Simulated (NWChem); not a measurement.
AlH$_{5}$SO; SMILES of its parts S.[OH][AlH2]

```xyz
8

Al     0.6822    -0.9444    -0.0096
H      1.4593    -1.0821    -1.3962
H      1.4341    -0.8770     1.3917
O     -0.9768    -1.4564     0.0501
H     -1.3720    -2.0004    -0.6333
S     -0.0783     1.5726    -0.0574
H     -1.3029     0.9946    -0.0034
H     -0.0194     1.7308     1.2835
```
Atoms are numbered in this order, from 1.

All runs: NWChem. Pople sets run with spherical d functions. The geometry was optimised at PBE0/def2-SVP. Vertical excitations in the gas phase; the lowest state need not have the same character in each row.

```csv
level,"lowest excitation, singlet (eV)",oscillator strength of that lowest state,lowest triplet (eV),orbital gap (eV)
"PBE/6-31+G*, TDA",4.97,0.002,4.88,4.94
"B3LYP/6-31+G*, TDA",5.83,0.007,5.66,6.68
"LDA (Slater exchange, VWN5)/6-31+G*, TDA",4.93,0.003,4.86,4.89
"BHandHLYP/6-31+G*, TDA",6.71,0.015,6.22,9.01
```
